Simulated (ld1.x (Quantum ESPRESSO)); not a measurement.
## Np (Z = 93) TM semilocal: all-electron and pseudo phase curves

| Item | Value |
| --- | --- |
| Element | Np (Z = 93) |
| Generator | ld1.x (Quantum ESPRESSO) 7.5 |
| Type | norm-conserving Troullier–Martins (semilocal form) |
| Functional | LDA (PZ) |
| Relativity | scalar-relativistic |
| Frozen core | [Rn] |
| Valence charge | 7 |
| Reference configuration | 5f4 6d1 7s2 7p0 |
| Partial waves | 7s (bound): rc 3.52 bohr; 7p (bound, empty): rc 3.30 bohr; 6d (bound): rc 2.95 bohr; 5f (bound): rc 1.70 bohr |
| Local potential | the f channel |
| Core correction | none |

The phase is arctan(r·u′/u) with u = r·R(r), unwrapped; energies in Ry, scanned from -2 to 5 Ry. A pole is an energy at which the radial function vanishes at the test radius. The pseudo phase is shifted by a multiple of π to meet the all-electron one at the reference energy, and phase errors are pseudo minus all-electron; the curves can meet again beyond the range given. Levels narrower than the energy grid can be missing from the lists of poles.

```
channel  radius (bohr)  reference energy (Ry)  poles, all-electron  poles, pseudo  unbroken range about the reference energy with phases within 0.05 rad  phase error 1 Ry above the reference energy (rad)
      s           3.80                  -0.33                 0.67     0.61, 3.36                                                              below 1.3                                             -0.015
      p           3.80                  -0.09          -1.74, 1.77     0.46, 2.83                                                            -1.4 to 0.1                                             -2.390
      d           3.80                  -0.18           0.20, 3.55     0.20, 3.36                                                              below 1.3                                             -0.006
      f           3.80                  -0.32          -0.30, 2.26    -0.30, 2.29                                                              below 3.5                                             +0.006
```

Phases in the p channel:

| E (Ry) | all-electron | pseudo |
| --- | --- | --- |
| -2.00 | 1.301 | -1.774 |
| -1.52 | -1.747 | -1.807 |
| -1.04 | -1.832 | -1.861 |
| -0.56 | -1.949 | -1.966 |
| -0.08 | -2.303 | -2.303 |
| 0.40 | -3.844 | -4.508 |
| 0.88 | -4.482 | -6.762 |
| 1.36 | -4.642 | -7.559 |
| 1.84 | -4.722 | -7.723 |
| 2.32 | -4.784 | -7.800 |
| 2.80 | -4.853 | -7.851 |
| 3.28 | -4.973 | -7.896 |
| 3.76 | -5.394 | -7.949 |
| 4.24 | -7.165 | -8.044 |
| 4.72 | -7.613 | -8.477 |

The run behind this needed 2.7 s (wall time) on one thread (processor not recorded).
